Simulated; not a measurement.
Neutral oganesson, [Rn] 5f14 6d10 7s2 7p6. All-electron calculation, non-relativistic Kohn-Sham, r2SCAN, spin-polarised, spherical densities, point nucleus; meta-GGA in the generalised Kohn-Sham scheme. Program: a radial shooting solver on a logarithmic mesh with Libxc functionals. Every spin shell is full or empty, so the densities are truly spherical. Functionals are evaluated on that one density, not self-consistently. Rank these exchange functionals by their error against the exact value of the orbitals, and give that value: LDA, B88, PW91, PW86, OPTX, SOGGA, APBE, TPSS, revTPSS, MS2, Tao-Mo.

Answer. Exact: -645.786 hartree. From best to worst, with 100 (|E| - |E exact|)/|E exact| (equal figures are ties): B88 0.00, PW91 -0.01, APBE +0.13, TPSS -0.54, PW86 -0.55, MS2 -0.72, Tao-Mo -0.85, revTPSS -0.91, SOGGA -1.58, OPTX +2.28, LDA -3.23.

Cost: the calculation behind this took 0.31 s on one thread (processor not recorded).
